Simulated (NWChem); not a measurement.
Species: AlH₃SCl₂; SMILES of its parts S.[Cl][AlH][Cl]

```xyz
7

Al     0.2988     0.2299     0.6849
H      0.1139     0.1322     2.2436
Cl    -0.2910     2.0075    -0.3379
Cl     1.9058    -0.8610    -0.2085
S     -1.6868    -1.2144    -0.0647
H     -1.4380    -1.1884    -1.3912
H     -1.1460    -2.4404     0.1028
```
Atoms are numbered in this order, from 1.

Program: NWChem. Pople sets run with spherical d functions. The geometry was optimised at B3LYP/6-31G* (spherical d). Atomic charges in e: unrestrained fits to the electrostatic potential beside Mulliken populations; buried atoms are poorly determined by the fit.

Q: Estimate the computed values for Hartree-Fock/6-31G*. Quantities: ESP Al1; Mulliken Al1; ESP Cl3; Mulliken Cl3; ESP Cl4; Mulliken Cl4; ESP S5; Mulliken S5; relative RMS misfit of the potential (%).

A: 
* **ESP Al1**: 0.88
* **Mulliken Al1**: 0.78
* **ESP Cl3**: -0.40
* **Mulliken Cl3**: -0.40
* **ESP Cl4**: -0.44
* **Mulliken Cl4**: -0.41
* **ESP S5**: -0.17
* **Mulliken S5**: -0.19
* **relative RMS misfit of the potential (%)**: 23
